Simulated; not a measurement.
Basis-set extrapolation for C3H6B2 (PBE0-D4/def2-TZVP geometry, frozen core). Multiplicity 1, RHF reference.

|  | def2-TZVPP | def2-QZVPP |
| --- | --- | --- |
| HF | -166.447508 | -166.454983 |
| MP2 correlation | -0.679976 | -0.722482 |
| CCSD(T) correlation | -0.753401 | not run |

Energies in hartree. Use E(X) = E(∞) + A·exp(−7.88·√X) for Hartree–Fock and E(X) = E(∞) + B·X^(−2.97) for correlation, with X = 3 and 4, and add CCSD(T) minus MP2 of the smaller set to the MP2 limit.

**Question.** What is the CCSD(T) energy at the basis-set limit?

**Answer.** HF limit: -166.454983 + (-0.007475) × 0.13774 = -166.45601. MP2 limit: -0.722482 + (-0.042506) × 0.74074 = -0.75397. Higher-order term: -0.753401 − (-0.679976) = -0.07342. Total: -167.28340 hartree, 51.8 kcal/mol below CCSD(T)/def2-TZVPP.

Wall-clock times of runs on this molecule (11 atoms): PBE0-D4/def2-TZVPP single point, 3.9 s; CCSD(T)/def2-TZVPP single point, 9.8 min. They ran on 2 threads of Arm Neoverse V1. The hosts were shared with other jobs. The program was a development build.
